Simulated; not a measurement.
Exchange energies: the exact (Fock) value of the Kohn-Sham orbitals and density-functional approximations, as 100 (|E| - |E exact|)/|E exact|, negative where the magnitude is too small. Species: Au [Xe] 4f14 5d10 6s1; Cd+ [Kr] 4d10 5s1; Sc9+ [Ne] 3s2. All-electron calculation, non-relativistic Kohn-Sham, exchange-only B88, spin-polarised, spherical densities, point nucleus. Program: a radial shooting solver on a logarithmic mesh with Libxc functionals. Every spin shell is full or empty, so the densities are truly spherical. Functionals are evaluated on that one density, not self-consistently.

functional	Au	Cd+	Sc9+
exact (hartree)	-338.019	-148.609	-32.8441
LDA	-3.78	-4.91	-7.97
PBE	-0.30	-0.41	-0.55
revPBE	-0.22	-0.26	-0.12
RPBE	-0.18	-0.21	+0.02
PW91	+0.09	+0.01	-0.13
OPTX	+1.92	+1.21	+0.07
G96	+0.50	+0.36	+0.11
SCAN	+0.09	+0.19	+0.20
TASK	-1.81	-2.24	-3.14

Timing: 3 timed runs behind this needed 0.11 to 0.29 s of wall time each, on one thread (processor not recorded).
